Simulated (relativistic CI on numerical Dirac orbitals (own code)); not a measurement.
# Inner-shell lines of Nb¹⁷⁺

Method of calculation: Dirac-Coulomb-Breit CI, KLI orbitals optimised for each configuration, QED by a radiative potential, valence Slater integrals scaled by 0.9 (own radial code, finite nucleus).

CI space (outside the closed core 2s2 2p6 3s2 3p6): 1s²3d⁶, 1s3d⁶4p. Levels of other configurations are missing.

The table holds the strongest lines. The upper levels have an inner-shell vacancy. Auger decay, open to those above the ionisation limit, is not computed, and radiative decays to configurations outside the model are missing too. Absolute energies can be off by a few tenths of a per cent, so close lines can change order. LS names give the leading component, which can be well under half, for lower levels too. Brackets number the levels in order of energy.

```tsv
E (eV)	Upper	Lower	A (s⁻¹)	gA (s⁻¹)
19143.1	1s3d⁶4p ³I°7 [73]	1s²3d⁶ ³H6 [7]	3.04e+13	4.57e+14
19143.2	1s3d⁶4p ⁵D°4 [38]	1s²3d⁶ ⁵D4 [1]	4.31e+13	3.88e+14
19143.5	1s3d⁶4p ⁵G°6 [113]	1s²3d⁶ ³G5 [13]	2.58e+13	3.35e+14
19143.9	1s3d⁶4p ³I°7 [151]	1s²3d⁶ ¹I6 [19]	2.53e+13	3.80e+14
19148.7	1s3d⁶4p ⁵F°5 [56]	1s²3d⁶ ⁵D4 [1]	8.37e+13	9.21e+14
19149.0	1s3d⁶4p ³I°7 [146]	1s²3d⁶ ³H6 [7]	6.50e+13	9.74e+14
19149.1	1s3d⁶4p ³H°5 [153]	1s²3d⁶ ³H5 [8]	3.91e+13	4.30e+14
19149.3	1s3d⁶4p ³I°7 [151]	1s²3d⁶ ³H6 [7]	2.82e+13	4.23e+14
19149.3	1s3d⁶4p ³K°7 [243]	1s²3d⁶ ¹I6 [19]	2.30e+13	3.44e+14
19149.3	1s3d⁶4p ³G°5 [139]	1s²3d⁶ ³H4 [6]	3.99e+13	4.39e+14
19149.5	1s3d⁶4p ³G°5 [336]	1s²3d⁶ ³F4 [28]	5.90e+13	6.48e+14
19149.5	1s3d⁶4p ³H°6 [215]	1s²3d⁶ ³G5 [13]	3.83e+13	4.98e+14
19149.6	1s3d⁶4p ³F°4 [353]	1s²3d⁶ ³F3 [30]	3.66e+13	3.30e+14
19149.7	1s3d⁶4p ³G°5 [145]	1s²3d⁶ ³H4 [6]	4.46e+13	4.90e+14
19149.7	1s3d⁶4p ³H°6 [161]	1s²3d⁶ ³H5 [8]	6.82e+13	8.87e+14
19149.8	1s3d⁶4p ⁵F°4 [75]	1s²3d⁶ ⁵D3 [2]	4.50e+13	4.05e+14
19149.8	1s3d⁶4p ³I°7 [254]	1s²3d⁶ ¹I6 [19]	6.62e+13	9.93e+14
19149.9	1s3d⁶4p ³H°4 [247]	1s²3d⁶ ³G3 [17]	3.65e+13	3.29e+14
19150.0	1s3d⁶4p ³H°6 [223]	1s²3d⁶ ³G5 [13]	4.87e+13	6.34e+14
19150.0	1s3d⁶4p ³I°5 [202]	1s²3d⁶ ³H4 [12]	6.53e+13	7.18e+14
19150.2	1s3d⁶4p ¹G°4 [313]	1s²3d⁶ ¹F3 [25]	6.34e+13	5.71e+14
19150.3	1s3d⁶4p ³H°5 [240]	1s²3d⁶ ³G4 [15]	4.21e+13	4.63e+14
19150.3	1s3d⁶4p ¹G°4 [289]	1s²3d⁶ ¹G4 [22]	6.72e+13	6.05e+14
19150.5	1s3d⁶4p ³G°3 [208]	1s²3d⁶ ³F2 [11]	4.63e+13	3.24e+14
19150.5	1s3d⁶4p ¹H°5 [291]	1s²3d⁶ ¹G4 [22]	8.89e+13	9.78e+14
19150.6	1s3d⁶4p ¹H°5 [265]	1s²3d⁶ ¹I6 [19]	5.06e+13	5.57e+14
19150.7	1s3d⁶4p ¹H°5 [373]	1s²3d⁶ ¹G4 [32]	8.31e+13	9.14e+14
19150.7	1s3d⁶4p ¹F°3 [316]	1s²3d⁶ ¹D2 [24]	4.63e+13	3.24e+14
19150.9	1s3d⁶4p ¹I°6 [273]	1s²3d⁶ ¹I6 [19]	9.38e+13	1.22e+15
19151.0	1s3d⁶4p ³D°3 [282]	1s²3d⁶ ³D3 [20]	4.86e+13	3.40e+14
19151.1	1s3d⁶4p ³G°3 [354]	1s²3d⁶ ³F2 [29]	5.68e+13	3.98e+14
19151.6	1s3d⁶4p ¹G°4 [377]	1s²3d⁶ ¹G4 [32]	8.17e+13	7.35e+14
19151.9	1s3d⁶4p ¹F°3 [390]	1s²3d⁶ ¹D2 [33]	8.69e+13	6.08e+14
19152.1	1s3d⁶4p ³F°4 [359]	1s²3d⁶ ³F4 [28]	6.24e+13	5.61e+14
19152.2	1s3d⁶4p ³P°2 [376]	1s²3d⁶ ³P2 [31]	8.14e+13	4.07e+14
```

The calculation behind this took 0.78 s on one thread (processor not recorded).
